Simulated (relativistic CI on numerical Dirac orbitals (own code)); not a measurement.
# Radial parameters of Cf⁸⁰⁺

These numbers are calculated, not measured: Dirac-Coulomb-Breit CI, separate exchange-only KLI orbitals for each configuration, QED by a radiative potential, unscaled Slater integrals (own radial code, finite nucleus).

Slater integrals F^k, G^k are unscaled and averaged over j, outside the closed core [Ne]; ζ comes from projecting the Hamiltonian with its Breit term on Σ l·s of the shell.

- 3s²3p⁵3d: ζ(3p) = 7.5526e+06, F^2(3p,3d) = 755510, G^1(3p,3d) = 792320, G^3(3p,3d) = 530790, ζ(3d) = 924200 cm⁻¹; <r>(3p) = 0.1288, <r^2>(3p) = 0.01938, <r>(3d) = 0.1169, <r^2>(3d) = 0.01578 (bohr units).
- 3s3p⁶3d: G^2(3s,3d) = 648110, ζ(3d) = 927460 cm⁻¹; <r>(3s) = 0.1267, <r^2>(3s) = 0.0185, <r>(3d) = 0.1169, <r^2>(3d) = 0.01579 (bohr units).
- 3s²3p⁵4s: ζ(3p) = 7.5981e+06, G^1(3p,4s) = 108740 cm⁻¹; <r>(3p) = 0.1284, <r^2>(3p) = 0.01927, <r>(4s) = 0.2407, <r^2>(4s) = 0.06559 (bohr units).

Averages of the first 10 configurations, taken without configuration mixing, which lowers the lowest level and can move excited configurations by several eV; other configurations of the list can lie among them:

```csv
Configuration,Parity,States,Average energy above the lowest level (eV)
3s²3p⁶,even,1,0.8
3s²3p⁵3d,odd,60,1009.6
3s3p⁶3d,even,20,2292.7
3s²3p⁵4s,odd,12,4938.8
3s²3p⁵4p,even,36,5438.4
3s²3p⁵4d,odd,60,5852.9
3s²3p⁵4f,even,84,6059.3
3s3p⁶4s,even,4,6227.8
3p⁶3d²,even,45,4601.4
3p⁵3d³,odd,720,5605.9
```

The run behind this took 2.5 s of wall time on one thread of Arm Neoverse N1. The host was shared with other jobs.
